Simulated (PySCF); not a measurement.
## A small calculation by hand: oscillator strength and radiative lifetime

B(F)(Me)2(OH2) (C2H8BFO), SMILES B(F)(C)C.O (of its parts, which are bonded in the computed structure), neutral, multiplicity 1.

Coordinates come from a B3LYP-D3(BJ)/def2-SVP optimisation. The structure was generated by enumeration; whether it is a known compound was not checked.

PySCF 2.14.0 with TDA-PBE0/def2-SVPD puts the first singlet state with f over 0.02 at 7.92 eV (vertical), with the transition dipole (-0.050, -0.640, 0.000) in atomic units.

### Question
Find the oscillator strength, the wavelength and the radiative lifetime that this transition would have in vacuum if emission retraced absorption.

### Answer

|μ|² = 0.4121 au, so |μ| = 1.63 D. ΔE = 7.92/27.211 = 0.2911 hartree. f = (2/3) ΔE |μ|² = 0.080 (the program prints 0.080).
λ = 1239.84/7.92 = 157 nm; ν = 63879 cm⁻¹.
Einstein's coefficient A = 0.6670 ν² f s⁻¹ (ν in cm⁻¹) = 2.2e8 s⁻¹, so τ = 1/A = 4.6 ns. This state is S2; the lower singlet has f = 0.017. The figure is the radiative limit of this one transition; relaxation, internal conversion, crossing to triplets and a medium change what is measured.
